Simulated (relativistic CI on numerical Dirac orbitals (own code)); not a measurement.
**Cm44+: computed level list**

Calculated at this level of theory: Dirac-Coulomb-Breit CI, orbitals from a KLI potential per configuration, model QED (radiative potential, 1s self-energy scaled to tabulated hydrogen-like ionisation energies), unscaled Slater integrals (own radial code, finite nucleus).

CI space (outside the closed core [Ar] 3d10): 4s2 4p6 4d10 4f6, 4s2 4p6 4d9 4f7, 4s2 4p6 4d10 4f5 5s, 4s2 4p5 4d10 4f7, 4s2 4p6 4d10 4f5 5p, 4s2 4p6 4d10 4f4 5s2, 4s2 4p6 4d10 4f4 5s 5p, 4p6 4d10 4f8, 4s2 4p6 4d10 4f5 6p. Levels of other configurations are missing.

The lowest level is 4s2 4p6 4d10 4f6 3P_0, with 41 % of that term; Hund's rules for 4s2 4p6 4d10 4f6 give 7F with J = 0, of which the calculation keeps J, while another term leads.

```
No.     Configuration  Term   J  E (cm⁻¹)   %  Landé g  Lifetime (s)
  1  4s2 4p6 4d10 4f6    3P   0         0  41                       
  2  4s2 4p6 4d10 4f6    5D   1    103881  52    1.494      2.19e-05
  3  4s2 4p6 4d10 4f6    7F   2    158712  36    1.317      1.37e-04
  4  4s2 4p6 4d10 4f6    3H   6    170436  20    1.058              
  5  4s2 4p6 4d10 4f6    7F   3    185197  28    1.224      1.33e-03
  6  4s2 4p6 4d10 4f6    7F   4    202977  22    1.189      5.11e-03
  7  4s2 4p6 4d10 4f6    5G   5    208004  19    1.156      1.54e-03
  8  4s2 4p6 4d10 4f6    7F   0    232638  59               6.95e-06
  9  4s2 4p6 4d10 4f6    3F   2    254572  21    1.135      1.11e-05
 10  4s2 4p6 4d10 4f6    5G   6    267126  26    1.101      2.44e-05
 11  4s2 4p6 4d10 4f6    7F   3    274238  35    1.115      2.07e-05
 12  4s2 4p6 4d10 4f6    7F   1    284075  35    1.202      1.38e-05
 13  4s2 4p6 4d10 4f6    7F   4    291333  35    1.105      2.81e-05
 14  4s2 4p6 4d10 4f6    5L   7    294484  32    1.032      2.87e-05
 15  4s2 4p6 4d10 4f6    7F   5    297364  31    1.088      2.75e-05
 16  4s2 4p6 4d10 4f6    5D   2    312969  31    1.109      3.15e-05
 17  4s2 4p6 4d10 4f6    3M  10    313426  34    1.044              
 18  4s2 4p6 4d10 4f6    3H   5    313891  20    1.046      2.46e-05
 19  4s2 4p6 4d10 4f6    3K   8    319872  23    1.033      3.60e-03
 20  4s2 4p6 4d10 4f6    3F   3    325509  21    1.044      7.53e-05
 21  4s2 4p6 4d10 4f6    5H   4    327364  24    1.024      7.76e-05
 22  4s2 4p6 4d10 4f6    5G   2    332949  30    1.102      1.29e-05
 23  4s2 4p6 4d10 4f6    3H   6    336717  15    1.067      1.27e-04
 24  4s2 4p6 4d10 4f6    3M   9    337438  28    1.049      4.34e-03
 25  4s2 4p6 4d10 4f6    3G   4    343281  23    1.027      6.82e-05
 26  4s2 4p6 4d10 4f6    5G   3    347877  20    1.049      1.39e-05
 27  4s2 4p6 4d10 4f6    3H   5    348413  25    1.065      4.03e-05
 28  4s2 4p6 4d10 4f6    3I   6    352285  22    1.058      3.57e-05
 29  4s2 4p6 4d10 4f6    3K   7    356132  24    1.040      2.27e-04
 30  4s2 4p6 4d10 4f6    5I   6    360172  20    1.058      8.24e-05
 31  4s2 4p6 4d10 4f6    3L   8    360505  27    1.033      6.67e-04
 32  4s2 4p6 4d10 4f6    3H   4    368145  25    0.987      1.99e-05
 33  4s2 4p6 4d10 4f6    5D   0    375732  65               2.06e-05
 34  4s2 4p6 4d10 4f6    3I   7    380620  20    1.089      1.76e-04
 35  4s2 4p6 4d10 4f6    3H   5    382363  20    1.016      4.63e-05
 36  4s2 4p6 4d10 4f6    5G   3    386346  18    1.096      2.26e-05
 37  4s2 4p6 4d10 4f6    5G   2    386391  35    0.890      6.41e-05
 38  4s2 4p6 4d10 4f6    3K   8    399527  34    1.115      1.56e-04
 39  4s2 4p6 4d10 4f6    7F   6    400038  23    1.095      1.07e-05
 40  4s2 4p6 4d10 4f6    3F   4    400412  29    1.153      1.57e-05
 41  4s2 4p6 4d10 4f6    3D   1    401063  27    0.872      5.48e-06
 42  4s2 4p6 4d10 4f6    3F   3    407193  27    1.099      9.50e-06
 43  4s2 4p6 4d10 4f6    3F   4    415171  26    1.183      3.32e-05
 44  4s2 4p6 4d10 4f6    3G   5    417571  25    1.151      2.36e-05
 45  4s2 4p6 4d10 4f6    5G   2    420604  29    1.015      9.30e-06
 46  4s2 4p6 4d10 4f6    3I   5    423902  20    1.101      1.48e-05
 47  4s2 4p6 4d10 4f6    3K   6    424581  21    1.043      5.07e-05
 48  4s2 4p6 4d10 4f6    5L  10    427193  40    1.048      2.47e-05
 49  4s2 4p6 4d10 4f6    3P   1    427933  39    1.200      2.34e-05
 50  4s2 4p6 4d10 4f6    3H   4    429506  26    1.084      1.69e-05
 51  4s2 4p6 4d10 4f6    5L   7    434245  25    1.079      1.58e-05
 52  4s2 4p6 4d10 4f6    5D   3    436063  34    1.054      1.24e-05
 53  4s2 4p6 4d10 4f6    5L   9    438055  45    1.043      3.19e-05
 54  4s2 4p6 4d10 4f6    5L   8    439015  30    1.022      1.61e-05
 55  4s2 4p6 4d10 4f6    5D   4    446370  24    1.074      1.47e-05
 56  4s2 4p6 4d10 4f6    3O  11    449288  64    1.031      5.24e-05
 57  4s2 4p6 4d10 4f6    3F   2    449663  28    1.043      3.64e-05
 58  4s2 4p6 4d10 4f6    5H   5    452775  29    1.093      1.66e-05
 59  4s2 4p6 4d10 4f6    3O  12    454839  53    1.038      6.26e-01
 60  4s2 4p6 4d10 4f6    3K   6    454881  24    1.007      1.45e-05
 61  4s2 4p6 4d10 4f6    3I   5    456547  22    1.061      1.17e-05
 62  4s2 4p6 4d10 4f6    5G   6    459633  32    1.132      1.58e-05
 63  4s2 4p6 4d10 4f6    3K   7    461268  36    1.076      2.75e-05
 64  4s2 4p6 4d10 4f6    5P   1    462407  37    1.441      9.43e-06
 65  4s2 4p6 4d10 4f6    5K   9    463878  35    1.070      1.83e-05
 66  4s2 4p6 4d10 4f6    3D   3    464490  26    1.130      1.94e-05
 67  4s2 4p6 4d10 4f6    3H   4    466969  26    0.965      2.76e-05
 68  4s2 4p6 4d10 4f6    3K   8    469598  43    1.048      3.50e-05
 69  4s2 4p6 4d10 4f6    3D   3    469795  29    0.996      1.96e-05
 70  4s2 4p6 4d10 4f6    3P   0    470034  47               1.01e-05
```

Energies count from the lowest computed level; lifetimes are radiative, by E1, M1, E2, M2 decay to levels of this space only; some are left blank where a channel outside the calculation adds to the decay or the decay crosses a small, uncertain gap.

The mean weight of the leading LS term, summed over parents, in these 70 levels is 30 %, and that of the leading jj configuration (from the same eigenvectors) 78 %, so jj coupling describes them better and the LS labels are nominal.

At this charge energies of transitions that change n are usually good to better than 1 %, and those within a shell (Δn = 0) to a few per cent.

LS names give the leading component of a level, which can be under half, so a name can repeat, a term be missing and a line seem to break the LS rules.

The calculation behind this took 16 s of wall time on one thread (processor not recorded).
